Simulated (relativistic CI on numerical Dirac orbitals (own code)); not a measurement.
**Md53+: q coefficients and field-shift factors**

These numbers are calculated, not measured: Dirac-Coulomb-Breit CI, orbitals from a KLI potential per configuration, derivatives by finite differences, unscaled Slater integrals, QED left out (own radial code, finite nucleus).

Configuration list (outside the closed core [Ar] 3d10): 4s2 4p6 4d10 4f2, 4s2 4p6 4d9 4f3, 4s2 4p5 4d10 4f3, 4s2 4p6 4d10 4f 5s, 4s2 4p6 4d10 4f 5p, 4s 4p6 4d10 4f3, 4s2 4p6 4d10 5s2, 4s2 4p6 4d9 4f2 5s. Levels of other configurations are missing.

With x = (α/α₀)² − 1 an excitation energy changes as ω = ω₀ + qx; K = 2q/ω₀ is the relative enhancement. Terms are leading LS components, so labels can repeat. The field-shift factor is F = δν/δ⟨r²⟩ for the transition from the lowest level.

Lowest level 4s2 4p6 4d10 4f2 3H_4.

```csv
Level,ω₀ (cm⁻¹),q (cm⁻¹),F (GHz/fm²)
4s2 4p6 4d10 4f2 3F_2,44431,5658,1.99
4s2 4p6 4d10 4f2 3P_0,163124,14700,7.3
4s2 4p6 4d10 4f2 3H_5,200731,193500,34.1
4s2 4p6 4d10 4f2 1G_4,223154,193400,34.8
4s2 4p6 4d10 4f2 3F_3,226612,195700,35.1
4s2 4p6 4d10 4f2 1I_6,278816,202400,38.1
4s2 4p6 4d10 4f2 3P_2,284650,193900,36.7
4s2 4p6 4d10 4f2 3P_1,317703,198400,38.2
4s2 4p6 4d10 4f2 3H_6,432019,374800,67.6
4s2 4p6 4d10 4f2 3F_4,435290,389000,69.5
4s2 4p6 4d10 4f2 1D_2,501627,388100,71.4
4s2 4p6 4d10 4f2 1S_0,625759,380700,74.7
4s2 4p6 4d9 4f3 5H°_4,2707858,29510,198
4s2 4p6 4d9 4f3 5H°_3,2715366,41840,199
4s2 4p6 4d9 4f3 5G°_2,2724634,40490,198
4s2 4p6 4d9 4f3 3H°_5,2733647,28300,199
4s2 4p6 4d9 4f3 3L°_7,2755259,21980,199
4s2 4p6 4d9 4f3 3K°_6,2755774,23450,199
4s2 4p6 4d9 4f3 3D°_2,2760108,35070,200
4s2 4p6 4d9 4f3 3P°_1,2777085,40210,201
4s2 4p6 4d9 4f3 3G°_4,2796527,33270,202
4s2 4p6 4d9 4f3 3F°_3,2813271,36410,201
4s2 4p6 4d9 4f3 5D°_0,2830968,55970,205
```

At this charge energies of transitions that change n are usually good to better than 1 %, and those within a shell (Δn = 0) to a few per cent.

Q: Which transition from the lowest level has the largest |K|?

A: 4s2 4p6 4d10 4f2 3H_5 at 200731 cm⁻¹, K = 1.93.
